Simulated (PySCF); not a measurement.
Mapped SMILES: `[CH3:1][C@H:2]([OH:3])[C:4]([F:5])([F:6])[F:7]` (H(Xn): hydrogen on atom n).

Geometry: PBE0-D3(BJ)/def2-SVP; GIAO absolute shieldings from PySCF 2.14, gas phase, non-relativistic, averaged over equivalent atoms.

At PBE0/def2-SVP (123 basis functions, 14 s wall time on 1 thread of an Arm Neoverse V1, shared host):
```
   atoms  σ (ppm)
      C4     65.1
      C2    127.9
      C1    179.0
      O3    312.4
F5/F6/F7    297.3
   H(C2)    27.77
   H(C1)    30.20
   H(O3)    30.73
```

Estimate the result of repeating the calculation with LDA/pcSseg-1.

## Answers


| atoms | σ at LDA/pcSseg-1 | change |
| --- | --- | --- |
| C4 | 39.7 | -25.4 |
| C2 | 106.2 | -21.7 |
| C1 | 165.7 | -13.3 |
| O3 | 292.4 | -20.0 |
| F5/F6/F7 | 256.9 | -40.4 |
| H(C2) | 26.73 | -1.04 |
| H(C1) | 29.53 | -0.67 |
| H(O3) | 29.77 | -0.96 |

The largest change is at F5/F6/F7 (fluorine of a CF3 group). Cost: 144 basis functions, 15 s wall time on 1 thread of an Arm Neoverse V1, shared host. The order of the carbon signals is the same at both levels.
